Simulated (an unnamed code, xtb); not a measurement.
# CFGeO: which of two structures lies lower

Structure I: a doublet given by its coordinates. Structure II: a doublet given by its coordinates. Both are isolated molecules in the gas phase, relaxed with r2SCAN-D4/def2-SVP.

I (Å):

```yaml
atoms:
  - { symbol: C, position_ang: [-3.5925, -1.7209, -2.5239] }
  - { symbol: F, position_ang: [-3.2249, -3.3062, -0.0345] }
  - { symbol: Ge, position_ang: [-2.5322, -3.6380, -1.6136] }
  - { symbol: O, position_ang: [-2.6084, -1.2017, -2.1730] }
```

Close contacts (Å): C1–Ge3 2.37, C1–O4 1.17, F2–Ge3 1.76.

II (Å):

```xyz
4

C     1.0734   -0.5502    2.1236
F     0.7398    1.3622    0.1588
Ge    1.6988   -0.1242    0.2262
O     0.8599   -0.9815    3.1688
```

Close contacts (Å): C1–Ge3 2.04, C1–O4 1.15, F2–Ge3 1.77.

Energies in hartree; the thermal terms are from r2SCAN-D4/def2-SVP harmonic frequencies (ideal gas, rigid rotor, one conformer each, 298.15 K, 1 atm) and include the zero-point energy:

|  | I | II |
| --- | --- | --- |
| E, CCSD(T)/def2-SVP | −2287.781557 | −2287.804837 |
| E, MP2/def2-SVP | −2287.750487 | −2287.778574 |
| E, MP2/def2-TZVPP | −2288.438152 | −2288.466133 |
| zero-point energy | 0.007383 | 0.008456 |
| H(298 K) − E | 0.013771 | 0.014418 |
| G(298 K) − E | −0.023201 | −0.021808 |

**Question.** Correct the CCSD(T) difference for the basis set by the MP2 change, then work out ΔE, ΔE₀, ΔH and ΔG for I → II in kJ/mol (1 Eh = 2625.50 kJ/mol) and the equilibrium ratio [II]/[I].

**Answer.** 1. Differences II − I: CCSD(T) −0.023280, MP2 in the small set −0.028087, MP2 in the large set −0.027981 Eh.
2. ΔE = −0.023280 + (−0.027981 − (−0.028087)) = −0.023174 Eh = −60.84 kJ/mol.
3. ΔE₀ = ΔE + ΔZPE = −0.023174 + (+0.001073) Eh = −58.03 kJ/mol.
4. ΔH = ΔE + (+0.000647) Eh = −59.14 kJ/mol.
5. ΔG = ΔE + (+0.001393) Eh = −57.19 kJ/mol, so ΔS = (ΔH − ΔG)/T = −6.6 J/(mol K).
6. kT = 0.9442 mEh, so K = [II]/[I] = exp(−ΔG/kT) = exp(+23.07) ≈ 1.0 × 10^10.

Structure II is favoured at this temperature. An error of 4 kJ/mol in ΔG would change K by a factor of 5. Mirror images and further conformers aren't counted.

Other levels gave ΔE = −70.8 (r2SCAN-D4/def2-SVP); −56.1 (HF/def2-SVP); −73.7 (MP2/def2-SVP); −61.1 (CCSD(T)/def2-SVP) kJ/mol. Open shells are spin-unrestricted. The correlated steps freeze 12 core orbitals; the filled d shell of Ge is correlated, in a basis made for valence electrons. Programs: unnamed code.

The unnamed code was a development build.
